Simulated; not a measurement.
Results of a calculation; reference values are marked as such.
Task: The mean radii <r> (bohr) of the occupied orbitals of an atom or ion are listed with their occupations. Level of theory: non-relativistic Kohn-Sham, LDA (Slater exchange, Perdew-Wang correlation), spin-unpolarised, spherical densities, point nucleus (a radial shooting solver on a logarithmic mesh with Libxc functionals).

orbital  occ.      <r>
1s          2  0.01559
2s          2  0.06510
2p          6  0.05485
3s          2   0.1613
3p          6   0.1527
3d         10   0.1319
4s          2   0.3386
4p          6   0.3365
4d         10   0.3294
4f         14   0.3096
5s          2   0.6386
5p          6   0.6505

Name the element and its charge.

Result: Z = 97, berkelium, charge +29: Bk29+ in [Xe] 4f14. The 1s radius gives Z: for a bare nucleus <r> = 1.5/Z, 0.01546 bohr for Z = 97, and screening makes it slightly larger (0.01559 here). The occupations add up to 68, and the charge is Z minus that.

Time and hardware: the run behind this took 0.11 s of wall time on one thread (processor not recorded).
